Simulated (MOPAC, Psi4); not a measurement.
Intermolecular potential of F2 ··· F2 (SMILES FF and FF), singlet. Monomers: optimised at B3LYP-D3(BJ) (def2-TZVP), held rigid. Orientation: lowest of the rigid-body minima from ten starts at GFN2-xTB. Only R, the distance of the centres of mass, is varied, so the lowest point isn't the relaxed dimer.

PM3, restricted, heats of formation (MOPAC); BLYP-D3(BJ)/def2-TZVP, counterpoise-corrected (Psi4); CCSD(T)/aug-cc-pVDZ = DF-CCSD(T)/aug-cc-pVDZ, frozen core, counterpoise-corrected (Psi4 1.11).

Interaction energies in kcal/mol:

| R / Å | PM3 | BLYP-D3(BJ)/def2-TZVP |
|---|---|---|
| 3.05 | -1.66 | 1.78 |
| 3.29 | -2.80 | 0.39 |
| 3.47 | -2.21 | 0.06 |
| 3.66 | -0.99 | -0.05 |
| 3.90 | -0.11 | -0.06 |
| 4.05 | 0.03 | -0.05 |
| 4.39 | 0.02 | -0.04 |
| 4.62 | 0.00 | -0.04 |
| 5.16 | -0.01 | -0.03 |
| 5.88 | 0.00 | -0.02 |
| 6.85 | 0.00 | -0.01 |
| 8.14 | 0.00 | 0.00 |

Estimate the CCSD(T)/aug-cc-pVDZ values at these points.

3.05: 1.50; 3.29: 0.14; 3.47: -0.16; 3.66: -0.24; 3.90: -0.23; 4.05: -0.20; 4.39: -0.14; 4.62: -0.10; 5.16: -0.05; 5.88: -0.02; 6.85: -0.01; 8.14: 0.00 (kcal/mol).
